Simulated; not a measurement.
Question: Coulomb parameter of the 4d shell of the molybdenum ion Mo2+ in the model configuration [Kr] 4d3 5s1, as a second difference U = [E(n + 0.5) + E(n - 0.5) - 2 E(n)] / (0.5)^2 with all orbitals relaxed. "Bare": the charge of the atom changes with n. "Screened": the 5s shell takes up the change at fixed total charge, which measures U(4d,4d) + U(5s,5s) - 2 U(4d,5s). Calculated with a radial shooting solver on a logarithmic mesh with Libxc functionals: Dirac Kohn-Sham, BLYP, spin-unpolarised, spherical densities, point nucleus; open shells are shared between the two j in proportion to 2j + 1. Estimate both.

Answer: U(bare) = 11.784 eV, U(screened by 5s) = 1.590 eV.

Timing: 5 timed runs behind this needed 0.11 to 0.12 s of wall time each (median 0.12 s), on one thread (processor not recorded).
